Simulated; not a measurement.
All-electron atom: At25+ in [Kr] 4d10 4f14.

Calculated with a radial shooting solver on a logarithmic mesh with Libxc functionals: scalar-relativistic Kohn-Sham, r2SCAN, spin-unpolarised, spherical densities, finite nucleus; meta-GGA in the generalised Kohn-Sham scheme; Fermi nuclear charge, rms radius 5.5391 fm.

Energy parts (hartree):
part                       energy
total                 -22599.5350
kinetic                25830.4827
electron-nucleus      -55137.5500
Hartree                 7094.9195
exchange-correlation    -387.3873

Orbitals (lengths in bohr, moments of r in powers of bohr; <r^-3> diverges for s and p1/2):
orbital  occ.  eigenvalue (hartree)  <r^-3>
1s          2             -3551.820       -
2s          2             -665.0441       -
2p          6             -569.3807   34220
3s          2             -180.5713       -
3p          6             -153.2986    8088
3d         10             -126.7237   956.7
4s          2             -60.32496       -
4p          6             -51.27835    2066
4d         10             -41.15224   222.1
4f         14             -30.09665   48.69
5s          0             -27.55768       -
5p          0             -24.33537   621.0

The highest occupied level is 4f at -818.97 eV. Summed over all electrons, <r^2> = 6.238 bohr^2, which gives a Langevin (diamagnetic) susceptibility term of -4.94 x 10^-6 cm^3/mol. The density falls to 0.001 e/bohr^3 at r = 1.29 bohr. For comparison, the ionisation energy in NIST's Atomic Spectra Database is 790 eV (theoretical). In exact Kohn-Sham theory the highest level is minus the ionisation energy, but local and semilocal functionals leave it too shallow, through self-interaction and a potential that decays too fast; potentials with the right tail come closer.

Beside tabulated values, note that scalar-relativistic runs lack spin-orbit coupling.

Timing: the calculation behind this needed 0.08 s on one thread (processor not recorded).
